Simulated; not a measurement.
The numbers below are computed, except where a source is named.
Problem. The mean radii <r> (bohr) of the occupied orbitals of an atom or ion are listed with their occupations. Level of theory: Dirac Kohn-Sham, SOGGA, spin-unpolarised, spherical densities, finite nucleus; Fermi nuclear charge, rms radius of each element as measured or else 0.836 A^(1/3) + 0.57 fm (a radial shooting solver on a logarithmic mesh with Libxc functionals).

orbital  occ.      <r>
1s1/2       2  0.01555
2s1/2       2  0.06470
2p1/2       2  0.05292
2p3/2       4  0.06209
3s1/2       2   0.1682
3p1/2       2   0.1587
3p3/2       4   0.1754
3d3/2       4   0.1521
3d5/2       6   0.1571
4s1/2       2   0.3700
4p1/2       2   0.3704
4p3/2       4   0.4053
4d3/2       4   0.4078
4d5/2       6   0.4188
4f5/2       6   0.4254
4f7/2       8   0.4313
5s1/2       2   0.8061
5p1/2       2   0.8529
5p3/2       3   0.9371
5d3/2       4    1.113
5d5/2       6    1.147
6s1/2       2    1.838
5f5/2       1    2.296

Name the element and its charge. Open shells, if any, fill j = l - 1/2 first.

Solution. Z = 84, polonium, charge +4: Po4+ in [Kr] 4d10 4f14 5s2 5p5 5d10 6s2 5f1. The 1s radius gives Z: for a bare nucleus <r> = (2 gamma + 1)/(2Z) with gamma = sqrt(1 - (Z/c)^2), 0.01536 bohr for Z = 84, and screening makes it slightly larger (0.01555 here). The occupations add up to 80, and the charge is Z minus that.

The calculation behind this needed 0.22 s on one thread (processor not recorded).
